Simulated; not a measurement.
A made-up structure of C$_{2}$H$_{5}$BN (charge -1), singlet:

```json
{"atom": "B1", "x (Å)": "-0.0329", "y (Å)": "1.1621", "z (Å)": "-1.3082"}
{"atom": "N2", "x (Å)": "0.7664", "y (Å)": "0.4609", "z (Å)": "-0.4591"}
{"atom": "C3", "x (Å)": "0.5228", "y (Å)": "-0.6286", "z (Å)": "0.2773"}
{"atom": "C4", "x (Å)": "-0.3105", "y (Å)": "-0.7824", "z (Å)": "1.3387"}
{"atom": "H5", "x (Å)": "0.3485", "y (Å)": "2.2142", "z (Å)": "-1.8061"}
{"atom": "H6", "x (Å)": "-1.1530", "y (Å)": "0.7723", "z (Å)": "-1.6397"}
{"atom": "H7", "x (Å)": "1.5407", "y (Å)": "1.0889", "z (Å)": "-0.2438"}
{"atom": "H8", "x (Å)": "-0.3412", "y (Å)": "-1.7222", "z (Å)": "1.8813"}
{"atom": "H9", "x (Å)": "-0.9334", "y (Å)": "0.0362", "z (Å)": "1.6867"}
```

It is relaxed with PBE-D4/def2-SVPD and then PBE0-D4/def2-TZVPD. Atoms count as bonded within 1.22 times the sum of their covalent radii (H–H: 0.88 Å). The end point is not checked to be a true minimum.

Does its bonding change? (A judgement: the text doesn't fix the answer.)

Computed: No: no bond forms or breaks.

Where it ends: The first stage lowers the energy by 0.64 eV in 11 steps. It ends as C₂H₅BN ([BH2][NH][C][CH2]), total charge -1:
```
9
angstrom
B -0.1162 1.1761 -1.1741
N 0.8178 0.5787 -0.3399
C 0.7811 -0.6359 0.4261
C -0.3012 -0.7435 1.2146
H 0.2204 2.1569 -1.8046
H -1.2113 0.7016 -1.3257
H 1.7538 0.9552 -0.3822
H -0.4797 -1.6429 1.8018
H -1.0572 0.0552 1.3113
```

Labels in which every atom is bracketed show which atoms are joined, not bond orders.

For scale, one of the runs: PBE0-D4/def2-TZVPD relaxation, 193 basis functions, launched by `dft run in.yaml --threads 2 --pin off --events-out ev --progress --plain --max-ram 4352MiB`. Hardware: 2 CPU threads of an Intel Xeon Platinum 8488C, shared host. Wall time about 25 s.
